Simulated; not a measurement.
The numbers below are computed, except where a source is named.
All-electron atom: the barium ion Ba3+ in [Kr] 4d10 5p5 6p2 (not the ground configuration).

Level of theory: Dirac Kohn-Sham, LDA (Slater exchange, Perdew-Wang correlation), spin-unpolarised, spherical densities, finite nucleus; open shells are shared between the two j in proportion to 2j + 1; Fermi nuclear charge, rms radius 4.8378 fm (a radial shooting solver on a logarithmic mesh with Libxc functionals).

Energy parts (hartree):
| part | energy |
|---|---|
| total | -8127.4370 |
| kinetic | 8673.0828 |
| electron-nucleus | -19694.6288 |
| Hartree | 3084.4956 |
| exchange-correlation | -190.3866 |

Orbitals (lengths in bohr, moments of r in powers of bohr; <r^-3> diverges for s and p1/2):
orbital,occ.,eigenvalue (hartree),<r^2>,<r^4>,<r^-3>,small-component weight
1s1/2,2,-1368.143,0.0008899,2.080e-06,-,4.27e-02
2s1/2,2,-217.5053,0.01417,0.0003467,-,9.22e-03
2p1/2,2,-205.0825,0.01042,0.0002191,-,9.26e-03
2p3/2,4,-191.0718,0.01169,0.0002689,6290,8.74e-03
3s1/2,2,-47.10289,0.09758,0.01446,-,2.79e-03
3p1/2,2,-41.87562,0.09229,0.01356,-,2.73e-03
3p3/2,4,-39.16829,0.1000,0.01585,1245,2.59e-03
3d3/2,4,-29.95779,0.08269,0.01240,202.5,2.47e-03
3d5/2,6,-29.37995,0.08490,0.01302,185.4,2.43e-03
4s1/2,2,-10.43350,0.5118,0.3820,-,8.47e-04
4p1/2,2,-8.52998,0.5505,0.4545,-,7.84e-04
4p3/2,4,-7.95846,0.5941,0.5291,263.5,7.37e-04
4d3/2,4,-4.83768,0.7224,0.8486,34.97,5.98e-04
4d5/2,6,-4.73980,0.7400,0.8901,31.75,5.86e-04
5p1/2,1.66667,-1.99534,3.226,15.12,-,1.75e-04
5p3/2,3.33333,-1.89551,3.462,17.39,46.22,1.65e-04
6p1/2,0.666667,-0.74261,14.81,301.3,-,5.01e-05
6p3/2,1.33333,-0.71875,15.63,334.5,11.16,4.81e-05

The highest occupied level is 6p3/2 at -19.558 eV. Summed over all electrons, <r^2> = 61.17 bohr^2, which gives a Langevin (diamagnetic) susceptibility term of -48.4 x 10^-6 cm^3/mol. The density falls to 0.001 e/bohr^3 at r = 5.04 bohr.

Run time: the run behind this took 0.16 s (wall time) on one thread (processor not recorded).
